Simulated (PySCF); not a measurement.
PySCF input (HF/def2-TZVPD):

```python
from pyscf import gto, scf, dft

mol = gto.M(
    atom='''
    In   -0.00000000   -0.00000000   -0.03725241
    H     0.00000000    0.00000000    1.82536805
    ''',
    basis='def2-tzvpd',
    ecp='def2-tzvp',
    charge=0,
    spin=0,
    verbose=4,
)

mf = scf.RHF(mol).density_fit(auxbasis='def2-universal-jkfit')
mf.conv_tol = 1e-9
mf.max_cycle = 100
mf.max_memory = 1500
mf.kernel()
if not mf.converged:
    mf = mf.newton()
    mf.kernel(mf.make_rdm1())
mf.analyze()
```

Output:

```
ECP def2-tzvp not found for  H
PySCF version 2.14.0

[INPUT] verbose = 4
[INPUT] num. atoms = 2
[INPUT] num. electrons = 22
[INPUT] charge = 0
[INPUT] spin (= nelec alpha-beta = 2S) = 0
[INPUT] symmetry False subgroup None
[INPUT] Mole.unit = angstrom
[INPUT] Symbol           X                Y                Z      unit          X                Y                Z       unit  Magmom
[INPUT]  1 In     0.000000000000   0.000000000000  -0.037252410000 AA    0.000000000000   0.000000000000  -0.070396852380 Bohr   0.0
[INPUT]  2 H      0.000000000000   0.000000000000   1.825368050000 AA    0.000000000000   0.000000000000   3.449445691031 Bohr   0.0

nuclear repulsion = 5.96617596980547
number of shells = 23
number of NR pGTOs = 108
number of NR cGTOs = 65
basis = def2-tzvpd
ecp = def2-tzvp

******** <class 'pyscf.df.df_jk.DFRHF'> ********
method = DFRHF
initial guess = minao
damping factor = 0
level_shift factor = 0
DIIS = <class 'pyscf.scf.diis.CDIIS'>
diis_start_cycle = 1
diis_space = 8
diis_damp = 0
SCF conv_tol = 1e-09
SCF conv_tol_grad = None
SCF max_cycles = 100
direct_scf = False
Set gradient conv threshold to 3.16228e-05
Initial guess from minao.
******** <class 'pyscf.df.df.DF'> ********
auxbasis = def2-universal-jkfit
init E= -156.403586944146
  HOMO = -0.551851432367904  LUMO = -0.36461438822953  gap/eV = 5.09498
cycle= 1 E= -189.446306775383  delta_E=  -33  |g|= 1.69  |ddm|= 45.1
  HOMO = -0.20191234659553  LUMO = 0.0485376663426287  gap/eV = 6.81509
cycle= 2 E= -189.713182447114  delta_E= -0.267  |g|= 0.724  |ddm|= 5.01
  HOMO = -0.277083332619946  LUMO = 0.0194706749433128  gap/eV = 8.06965
cycle= 3 E= -189.775893128641  delta_E= -0.0627  |g|= 0.0879  |ddm|= 1.14
  HOMO = -0.279771327792072  LUMO = 0.0181453305889253  gap/eV = 8.10673
cycle= 4 E= -189.777252996476  delta_E= -0.00136  |g|= 0.00665  |ddm|= 0.23
  HOMO = -0.28215056984881  LUMO = 0.0164607418659675  gap/eV = 8.12563
cycle= 5 E= -189.77729124792  delta_E= -3.83e-05  |g|= 0.00096  |ddm|= 0.0444
  HOMO = -0.282202729462185  LUMO = 0.0163999195357222  gap/eV = 8.12539
cycle= 6 E= -189.777292193954  delta_E= -9.46e-07  |g|= 0.000255  |ddm|= 0.00651
  HOMO = -0.282192568271511  LUMO = 0.0164082136691351  gap/eV = 8.12534
cycle= 7 E= -189.777292250332  delta_E= -5.64e-08  |g|= 8.57e-05  |ddm|= 0.00104
  HOMO = -0.282187457671573  LUMO = 0.0164093031674523  gap/eV = 8.12523
cycle= 8 E= -189.777292259737  delta_E= -9.4e-09  |g|= 1.39e-05  |ddm|= 0.000552
  HOMO = -0.282187905855933  LUMO = 0.0164083703314428  gap/eV = 8.12522
cycle= 9 E= -189.777292259885  delta_E= -1.48e-10  |g|= 2.85e-06  |ddm|= 7.08e-05
  HOMO = -0.282187573837382  LUMO = 0.01640848934278  gap/eV = 8.12521
Extra cycle  E= -189.777292259889  delta_E= -4.83e-12  |g|= 1.04e-06  |ddm|= 1.08e-05
converged SCF energy = -189.777292259889
**** SCF Summaries ****
Total Energy =                        -189.777292259889350
Nuclear Repulsion Energy =               5.966175969805465
One-electron Energy =                 -347.389058441293628
Two-electron Energy =                  151.645590211598801
Two-electron Coulomb Energy =          167.800971041216258
DFT Exchange-Correlation Energy =      -16.155380829617457
HOMO-LUMO gap [eV] =                     8.125212739247710
**** MO energy ****
MO #1   energy= -5.37202887872663  occ= 2
MO #2   energy= -3.62834258208115  occ= 2
MO #3   energy= -3.62834258208115  occ= 2
MO #4   energy= -3.61865894591215  occ= 2
MO #5   energy= -1.01624182904046  occ= 2
MO #6   energy= -1.01624182904044  occ= 2
MO #7   energy= -1.00587234582599  occ= 2
MO #8   energy= -1.00500228186438  occ= 2
MO #9   energy= -1.00500228186438  occ= 2
MO #10  energy= -0.471014305001519 occ= 2
MO #11  energy= -0.282187573837382 occ= 2
MO #12  energy= 0.01640848934278   occ= 0
MO #13  energy= 0.0164084893427901 occ= 0
MO #14  energy= 0.0485600697072019 occ= 0
MO #15  energy= 0.087248220952695  occ= 0
MO #16  energy= 0.0956544336486775 occ= 0
MO #17  energy= 0.0956544336486819 occ= 0
MO #18  energy= 0.100393019532311  occ= 0
MO #19  energy= 0.100393019532315  occ= 0
MO #20  energy= 0.11574506040661   occ= 0
MO #21  energy= 0.150499849127805  occ= 0
MO #22  energy= 0.150499849127815  occ= 0
MO #23  energy= 0.218304106629807  occ= 0
MO #24  energy= 0.291576317226774  occ= 0
MO #25  energy= 0.304876616103765  occ= 0
MO #26  energy= 0.30487661610377   occ= 0
MO #27  energy= 0.335582961401271  occ= 0
MO #28  energy= 0.33558296140128   occ= 0
MO #29  energy= 0.383337636111905  occ= 0
MO #30  energy= 0.383337636111907  occ= 0
MO #31  energy= 0.407451309618244  occ= 0
MO #32  energy= 0.481163708172521  occ= 0
MO #33  energy= 0.622568523959165  occ= 0
MO #34  energy= 0.696096171108938  occ= 0
MO #35  energy= 0.696096171108954  occ= 0
MO #36  energy= 0.796795420199706  occ= 0
MO #37  energy= 0.875752957219848  occ= 0
MO #38  energy= 0.875752957219852  occ= 0
MO #39  energy= 0.891064288732596  occ= 0
MO #40  energy= 0.891064288732597  occ= 0
MO #41  energy= 0.951629113718047  occ= 0
MO #42  energy= 0.951629113718062  occ= 0
MO #43  energy= 1.11221614854797   occ= 0
MO #44  energy= 1.25232291263789   occ= 0
MO #45  energy= 1.25232291263791   occ= 0
MO #46  energy= 1.27213795120542   occ= 0
MO #47  energy= 1.27213795120543   occ= 0
MO #48  energy= 1.29908432406744   occ= 0
MO #49  energy= 1.99474791086955   occ= 0
MO #50  energy= 1.99474791086955   occ= 0
MO #51  energy= 2.39995810934881   occ= 0
MO #52  energy= 2.46753006264648   occ= 0
MO #53  energy= 2.46753006264649   occ= 0
MO #54  energy= 2.48144342402013   occ= 0
MO #55  energy= 2.48144342402014   occ= 0
MO #56  energy= 2.55456216758714   occ= 0
MO #57  energy= 2.55456216758715   occ= 0
MO #58  energy= 2.55904405113984   occ= 0
MO #59  energy= 3.0889551212443    occ= 0
MO #60  energy= 3.25279452239333   occ= 0
MO #61  energy= 38.2992135840053   occ= 0
MO #62  energy= 39.3642521782798   occ= 0
MO #63  energy= 39.3642521782799   occ= 0
MO #64  energy= 39.4871320108952   occ= 0
MO #65  energy= 125.617968340532   occ= 0
 ** Mulliken pop on meta-lowdin orthogonal AOs  **
 ** Mulliken pop  **
pop of  0 In 4s           1.80912
pop of  0 In 5s           1.88951
pop of  0 In 6s           0.02044
pop of  0 In 7s           0.00886
pop of  0 In 8s           0.01720
pop of  0 In 9s           0.02952
pop of  0 In 10s          0.06553
pop of  0 In 4px          0.00725
pop of  0 In 4py          0.25226
pop of  0 In 4pz          0.25226
pop of  0 In 5px          1.74763
pop of  0 In 5py          1.74726
pop of  0 In 5pz          1.74726
pop of  0 In 6px          0.15059
pop of  0 In 6py          0.00017
pop of  0 In 6pz          0.00017
pop of  0 In 7px          0.28462
pop of  0 In 7py          0.00033
pop of  0 In 7pz          0.00033
pop of  0 In 8px          0.10129
pop of  0 In 8py          0.00007
pop of  0 In 8pz          0.00007
pop of  0 In 4dxy         1.36849
pop of  0 In 4dyz         1.37229
pop of  0 In 4dz^2        1.36849
pop of  0 In 4dxz         1.36749
pop of  0 In 4dx2-y2      1.99741
pop of  0 In 5dxy         0.26278
pop of  0 In 5dyz         0.24513
pop of  0 In 5dz^2        0.26278
pop of  0 In 5dxz         0.26613
pop of  0 In 5dx2-y2      0.00217
pop of  0 In 6dxy         0.33471
pop of  0 In 6dyz         0.30625
pop of  0 In 6dz^2        0.33471
pop of  0 In 6dxz         0.33780
pop of  0 In 6dx2-y2      0.00017
pop of  0 In 7dxy         0.03059
pop of  0 In 7dyz         0.04391
pop of  0 In 7dz^2        0.03059
pop of  0 In 7dxz         0.02856
pop of  0 In 7dx2-y2      0.00023
pop of  0 In 4f-3         0.00000
pop of  0 In 4f-2         0.00002
pop of  0 In 4f-1         0.00002
pop of  0 In 4f+0         0.00018
pop of  0 In 4f+1         0.00002
pop of  0 In 4f+2         0.00002
pop of  0 In 4f+3         0.00000
pop of  0 In 5f-3         0.00000
pop of  0 In 5f-2         0.00000
pop of  0 In 5f-1         0.00000
pop of  0 In 5f+0         0.00770
pop of  0 In 5f+1         0.00000
pop of  0 In 5f+2         0.00000
pop of  0 In 5f+3         0.00000
pop of  1 H 1s            1.69073
pop of  1 H 2s            0.11282
pop of  1 H 3s            0.02228
pop of  1 H 2px           0.00268
pop of  1 H 2py           0.00268
pop of  1 H 2pz           0.04490
pop of  1 H 3px           0.00064
pop of  1 H 3py           0.00064
pop of  1 H 3pz           0.02225
 ** Mulliken atomic charges  **
charge of    0In =      0.89962
charge of    1H =     -0.89962
Dipole moment(X, Y, Z, Debye): -0.00000,  0.00000, -0.64479
```

The populations and charges printed by `analyze()` are taken on meta-Löwdin orthogonalised orbitals and are not reliable here. With the bond along z, px and py must be equally occupied, as must dxy and dx2-y2, and the In rows break this. The ordinary Mulliken charges of this run are +0.297 on In and -0.297 on H. The total energy, orbital energies and dipole do not depend on the population analysis.
